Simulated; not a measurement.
Results of a calculation; reference values are marked as such.
Initial-state core-level shifts of the astatine ion At+ when its valence configuration changes from [Hg] 6p4. Code: a radial shooting solver on a logarithmic mesh with Libxc functionals. Model: scalar-relativistic Kohn-Sham, PBEsol, spin-polarised, spherical densities, point nucleus; open shells are filled with parallel spins first (spin-orbit coupling, left out, can overturn this in heavy ions). Shifts are changes of the shell-averaged eigenvalues in eV (positive: less bound).

[
 {"valence": "[Xe] 4f14 5d9 6s2 6p5", "1s": "-7.040", "4s": "-6.955", "5s": "-6.250", "5p": "-5.838"},
 {"valence": "[Xe] 4f14 5d8 6s2 6p6", "1s": "-14.115", "4s": "-13.920", "5s": "-12.416", "5p": "-11.565"},
 {"valence": "[Xe] 4f14 5d10 6s1 6p5", "1s": "-1.815", "4s": "-1.804", "5s": "-1.766", "5p": "-1.740"},
 {"valence": "[Xe] 4f14 5d9 6s1.5 6p5.5", "1s": "-7.921", "4s": "-7.831", "5s": "-7.101", "5p": "-6.674"},
 {"valence": "[Xe] 4f14 5d9.5 6s2 6p4.5", "1s": "-3.517", "4s": "-3.477", "5s": "-3.136", "5p": "-2.934"},
 {"valence": "[Xe] 4f14 5d8.5 6s2 6p5.5", "1s": "-10.572", "4s": "-10.435", "5s": "-9.342", "5p": "-8.714"},
 {"valence": "[Xe] 4f14 5d9 6s1 6p6", "1s": "-8.795", "4s": "-8.699", "5s": "-7.945", "5p": "-7.501"}
]

Time and hardware: 8 timed runs behind this took 0.34 to 0.37 s of wall time each (median 0.36 s), on one thread (processor not recorded).
